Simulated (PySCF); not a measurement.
C4H8GeS.
Structure used (PBE0-D3(BJ)/def2-SVP), in Å, numbered top down from 1:
```xyz
14
C4H8GeS angstrom
C     -2.5867    0.0712    1.2031
C     -1.5880    0.4491    0.2201
C     -0.7561    0.7735   -0.6095
Ge     0.5909    1.2755   -1.8433
S      2.4743    1.6622   -0.7360
C      2.6209    0.0893    0.1669
H     -2.1452   -0.5558    1.9935
H     -3.4044   -0.4997    0.7362
H     -3.0239    0.9607    1.6827
H      0.2311    2.5917   -2.5453
H      0.7733    0.1312   -2.8575
H      2.8122   -0.7532   -0.5134
H      1.7180   -0.1103    0.7617
H      3.4779    0.1958    0.8459
```

All values: PBE0/pcSseg-1 (PySCF, non-relativistic), on one gas-phase PBE0-D3(BJ)/def2-SVP geometry that isn't relaxed in the solvent. The solvent is an IEF-PCM continuum (van der Waals radii × 1.2). Specific hydrogen bonds and non-electrostatic terms are outside this model. Spin–orbit coupling is left out although an atom past zinc is present.

```tsv
run	E − E(gas) (kcal/mol)	HOMO (eV)	HOMO–LUMO gap (eV)	dipole (D)
gas	0.00	-6.74	6.53	2.65
P	-2.03	-6.83	6.60	3.02
Q	-3.73	-6.93	6.67	3.32
```

Problem. The runs were made in benzene and tetrahydrofuran. Which run belongs to which solvent?

Solution. P = benzene, Q = tetrahydrofuran. The dielectric constants are 2.271 (benzene), 7.426 (tetrahydrofuran), and the energy falls further as ε rises. In this model the ground state sees the solvent through ε alone.

Problem. How constant is the ratio of the lowering to (ε − 1)/(2ε + 1)?

Solution. 
```json
{"solvent": "benzene", "(ε − 1)/(2ε + 1)": "0.229", "E − E(gas) (kcal/mol)": "-2.03", "ratio (kcal/mol)": "-8.8", "polarisation term (kcal/mol)": "-2.17"}
{"solvent": "tetrahydrofuran", "(ε − 1)/(2ε + 1)": "0.405", "E − E(gas) (kcal/mol)": "-3.73", "ratio (kcal/mol)": "-9.2", "polarisation term (kcal/mol)": "-4.23"}
```

The ratio changes by +4.1 % in size from benzene to tetrahydrofuran. The polarisation term is half the interaction of the solute with the induced surface charges.

On one thread of an Arm Neoverse N1, shared host with 64 logical CPUs at a one-minute load of 48, this took 33 s of wall time and 1.2 GiB of memory at its peak. This is the whole shielding run at PBE0/pcSseg-1 in tetrahydrofuran, SCF included.
